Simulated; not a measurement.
Program: an electronic-structure code. Geometries: PBE0-D4/def2-TZVP. ΔE: electronic, gas phase. CCSD(T)/CBS adds triple-zeta CCSD(T) − MP2 to the extrapolated MP2 energy (def2 sets, frozen cores). This one scheme is used for every species. Functionals use def2-TZVPP. For Ga outer-core shells are correlated without core-valence functions, which leaves a few kJ/mol of doubt a bond. Scalar relativity is left out up to krypton. One conformer a species, not always the lowest. Close contacts that the SMILES don't draw, and that count in the energies: Ga···O 2.21 Å in `OB[NH][GaH2]`.

Reaction (ligand exchange at a B–C bond): `OBCO` + `[NH2][GaH2]` → `OB[NH][GaH2]` + CH₃OH

**Question.** Is it downhill or uphill in electronic energy at CCSD(T)/CBS, and by how much? (Best estimate.)

**Answer.** The calculation gave: Downhill: ΔE = -93.4 kJ/mol.

**Question.** What do these levels give: r2SCAN, BHLYP, LC-ωPBE, HF/def2-SVP, CCSD(T)/def2-TZVPP, MP2/CBS(def2)? (Best estimate.)

**Answer.** The program gave: r2SCAN -92.4, BHLYP -94.4, LC-ωPBE -90.1, HF/def2-SVP -109.4, CCSD(T)/def2-TZVPP -99.3, MP2/CBS(def2) -95.5 kJ/mol.

Largest T1 diagnostic among the species: 0.014.

From PBE to PBE0 (25 % exact exchange), in def2-TZVPP and without D4, ΔE moves by −7.5 kJ/mol. Leaving LDA and LC-ωPBE aside and taking each functional with its dispersion term where it has one, the values, not all of them listed here, spread over 14.8 kJ/mol, from BHLYP-D4 to revPBE-D4. LDA lies −6.4 kJ/mol from PBE without D4.

Wall-clock times of runs on species here (6 to 9 atoms): CCSD(T)/def2-SVP single point (4 runs), 0.5 to 6.5 s each; BHLYP-D4/def2-TZVPP single point (4 runs), 0.45 to 3.8 s each; LC-wPBE/def2-TZVPP single point (3 runs), 0.45 to 3.2 s each; PBE0-D4/def2-TZVP vibrational analysis (4 runs), 11 s to 2.4 min each. They ran on 2 to 4 threads of AMD EPYC 9R45 or Arm Neoverse V2 (where recorded). Some hosts were shared, so the times are rough. The program was a development build.
